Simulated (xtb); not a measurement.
xtb input (GFN2-xTB):

```bash
xtb mol.xyz --gfn 2 --ohess tight --chrg 0 --uhf 1
```
mol.xyz:
```
8

C      1.93901385    -0.47275898    -0.31294832
C      0.84590276    -0.19015527     0.49209113
C     -0.41063346     0.13357207     0.08800642
F     -1.46109170     0.37727800     0.94504277
F     -0.77827937     0.21014073    -1.17831697
H      1.79826645    -0.45608363    -1.37698283
H      2.90134098    -0.76265384     0.11320214
H      0.98045134    -0.27713861     1.58963512
```

End of the output:

```
optimized geometry written to: xtbopt.xyz

           -------------------------------------------------
          | TOTAL ENERGY              -17.329472011925 Eh   |
          | TOTAL ENTHALPY            -17.273260452337 Eh   |
          | TOTAL FREE ENERGY         -17.307664548391 Eh   |
          | GRADIENT NORM               0.000184144973 Eh/α |
          | HOMO-LUMO GAP               4.026767436784 eV   |
           -------------------------------------------------

------------------------------------------------------------------------
------------------------------------------------------------------------
 total:
 SCF:
 ANC optimizer:
 analytical hessian:
```
